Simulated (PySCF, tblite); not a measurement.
CH12Ge2SSi2.
SMILES: `C[SiH2][S][GeH2][GeH2][SiH3]`

Jobs on this species (18 atoms, 126 electrons) with PySCF (density fitting) and tblite. Hardware of each: one thread, AMD EPYC 7R43 (x86_64), shared host. Times come from a shared host and carry two figures at best.

```
level and settings                                                                        work  basis functions  SCF cycles  wall time
          GFN2-xTB                                                           L-BFGS relaxation                –           –          –
     PBE0/pcSseg-1  shieldings, charges and field gradients, density and orbital grids written              231          11       77 s
          GFN2-xTB                                               Hessian by finite differences                –           –          –
```

Fill in the missing figures.

***

Species: C₂H₄Br₂O₂Si₂.
SMILES: `O=C1C[Si](Br)(Br)O[SiH2]1`

Jobs on this species (12 atoms, 130 electrons) with PySCF (density fitting) and tblite. Hardware of each: an Arm Neoverse N1 with one thread, no GPU (shared host). Other jobs ran on the host; a repeat could differ by tens of per cent or more.

```tsv
level and settings	work	basis functions	SCF cycles	wall time
PBE0/pcSseg-1	shieldings, ring-centre shieldings, charges and field gradients, density and orbital grids written	218	?	?
B3LYP/def2-SVPD	8 singlets by full TDDFT, 3 Tamm–Dancoff triplets, polarisability	248	13	2.2 min
GFN2-xTB	L-BFGS relaxation	–	–	–
GFN2-xTB	Hessian by finite differences	–	–	–
```

**Question.** Fill in the missing figures.

**Answer.** 
- PBE0/pcSseg-1; shieldings, ring-centre shieldings, charges and field gradients, density and orbital grids written: 1.8 min, 13 SCF cycles
